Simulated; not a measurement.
Polarisability of the uranium ion U2+, [Rn] 5f4, at imaginary frequency. Calculated with a radial shooting solver on a logarithmic mesh with Libxc functionals: non-relativistic Kohn-Sham, LB94 model potential, spin-unpolarised, spherical densities, point nucleus; relativity is left out, which matters for an element this heavy. Response by self-consistent Sternheimer equations with the Hartree and adiabatic LDA kernel.

w (hartree)  alpha1(iw) (bohr^3)
0.00266                    13.15
0.0143                     13.14
0.0360                     13.08
0.0697                     12.91
0.118                      12.55
0.186                      11.93
0.280                      11.04
0.413                      9.825
0.605                      8.199
0.892                      6.214
1.35                       4.170
2.12                       2.446
3.59                       1.219
6.94                      0.4630
17.5                      0.1068

Static values: alpha1 = 13.15 bohr^3 (1.948 angstrom^3; uncoupled 27.36).

Cost: the run behind this took 0.84 s on one thread (processor not recorded).
